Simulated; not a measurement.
**Ligand exchange: C3H4 + Ti(CH3)2F2 → C2HF + Ti(CH3)3F**

Gas-phase species: C3H4 (propyne) `C#CC`, singlet; Ti(CH3)2F2, singlet; C2HF `C#CF`, singlet; Ti(CH3)3F, singlet. The partners trade CH3 for F: C–CH3 and Ti–F bonds give way to C–F and Ti–CH3.

Shapes, held fixed at every level: PBE0-D4/def2-TZVP. Programs: an electronic-structure code. The zero-point and thermal change to 298 K, harmonic and unscaled (PBE0-D4/def2-TZVP), is -7.5 kJ/mol.

| level | kind | ΔH(298 K) (kJ/mol) | less CCSD(T)/def2-TZVPP |
| --- | --- | --- | --- |
| PBE-D4/def2-TZVPP | GGA | +324.7 | -9.2 |
| BHLYP-D4/def2-TZVPP | global hybrid | +335.5 | +1.6 |
| wB97M-V/def2-TZVPP | range-separated hybrid | +329.8 | -4.1 |
| B2PLYP/def2-TZVPP | double hybrid | +338.3 | +4.4 |
| CCSD(T)/def2-SVP | coupled cluster or CI | +336.2 | +2.3 |
| CCSD/def2-TZVPP | coupled cluster or CI | +335.0 | +1.1 |
| CCSD(T)/def2-TZVPP | coupled cluster or CI | +333.9 | 0.0 |

The highest level, CCSD(T)/def2-TZVPP, gives ΔH(298 K) = +333.9 kJ/mol; the levels span +324.7 to +338.3. The column of differences is taken from that level and isn't an error. No measured value is set beside it here. Outer-core shells of Ti are correlated, in sets that cover them unevenly.

Cost: 28 timed runs behind this (inputs of 4 to 14 atoms) needed 0.45 s to 7.6 min of wall time each (median 6.5 s), on 2 to 8 threads of AMD EPYC 7R13 or Arm Neoverse V1. The hosts were shared, so the times are rough. The program was a development build.
